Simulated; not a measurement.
BeMe(NMe2) (C3H9BeN), 14 atoms. Hardware: 2 threads of Arm Neoverse N1 on a shared host.

Correlated methods freeze 4 core orbitals.

Problem. How many basis functions does each of these runs have, and roughly what does it cost? PBE-D4/def2-SVP, charge 1 doublet, relaxation, 5 steps; PBE-D4/def2-TZVP, charge 0 triplet at the geometry of the charge 0 singlet, energy, from earlier orbitals; r2SCAN-D4/def2-TZVP, charge 0 triplet at the geometry of the charge 0 singlet, energy, from earlier orbitals; PBE0-D4/def2-TZVP, charge 0 singlet, energy, from earlier orbitals; PBE0-D4/def2-TZVP, charge 0 triplet at the geometry of the charge 0 singlet, energy; r2SCAN-D4/def2-TZVP, charge 0 singlet, energy and forces, from earlier orbitals; PBE-D4/def2-SVP, charge 0 singlet, relaxation, 5 steps; PBE-D4/def2-SVP, charge 0 singlet, energy, from earlier orbitals; PBE-D4/def2-TZVP, charge 0 singlet, energy, from earlier orbitals; B3LYP-D4/6-31G, charge 0 singlet, energy; PBE-QIDH/def2-TZVP, charge 0 singlet, energy, from earlier orbitals; PBE-D4/def2-TZVP, charge 1 doublet at the geometry of the charge 0 singlet, energy, from earlier orbitals.

Solution. Other jobs shared the machine, so times can vary by a factor of up to 3. A dash marks memory too small to be measured apart from the calling script's.

```json
{"run": "B3LYP-D4/6-31G, charge 0 singlet, energy", "functions": "63", "fitting or Cholesky vectors": "926", "wall time": "2.1 s", "peak host memory (GiB)": "–"}
{"run": "PBE-D4/def2-SVP, charge 0 singlet, energy, from earlier orbitals", "functions": "110", "fitting or Cholesky vectors": "1302", "wall time": "2.6 s", "peak host memory (GiB)": "–"}
{"run": "PBE-D4/def2-TZVP, charge 0 singlet, energy, from earlier orbitals", "functions": "197", "fitting or Cholesky vectors": "1232", "wall time": "4.4 s", "peak host memory (GiB)": "–"}
{"run": "PBE0-D4/def2-TZVP, charge 0 singlet, energy, from earlier orbitals", "functions": "197", "fitting or Cholesky vectors": "1232", "wall time": "6 s", "peak host memory (GiB)": "–"}
{"run": "r2SCAN-D4/def2-TZVP, charge 0 singlet, energy and forces, from earlier orbitals", "functions": "197", "fitting or Cholesky vectors": "1232", "wall time": "11 s", "peak host memory (GiB)": "–"}
{"run": "PBE-QIDH/def2-TZVP, charge 0 singlet, energy, from earlier orbitals", "functions": "197", "fitting or Cholesky vectors": "1396", "wall time": "11 s", "peak host memory (GiB)": "–"}
{"run": "PBE-D4/def2-TZVP, charge 1 doublet at the geometry of the charge 0 singlet, energy, from earlier orbitals", "functions": "197", "fitting or Cholesky vectors": "1232", "wall time": "11 s", "peak host memory (GiB)": "–"}
{"run": "PBE-D4/def2-SVP, charge 0 singlet, relaxation, 5 steps", "functions": "110", "fitting or Cholesky vectors": "1302", "wall time": "12 s", "peak host memory (GiB)": "–"}
{"run": "PBE-D4/def2-SVP, charge 1 doublet, relaxation, 5 steps", "functions": "110", "fitting or Cholesky vectors": "1302", "wall time": "19 s", "peak host memory (GiB)": "–"}
{"run": "PBE-D4/def2-TZVP, charge 0 triplet at the geometry of the charge 0 singlet, energy, from earlier orbitals", "functions": "197", "fitting or Cholesky vectors": "1232", "wall time": "23 s", "peak host memory (GiB)": "–"}
{"run": "PBE0-D4/def2-TZVP, charge 0 triplet at the geometry of the charge 0 singlet, energy", "functions": "197", "fitting or Cholesky vectors": "1232", "wall time": "33 s", "peak host memory (GiB)": "0.72"}
{"run": "r2SCAN-D4/def2-TZVP, charge 0 triplet at the geometry of the charge 0 singlet, energy, from earlier orbitals", "functions": "197", "fitting or Cholesky vectors": "1232", "wall time": "42 s", "peak host memory (GiB)": "0.56"}
```
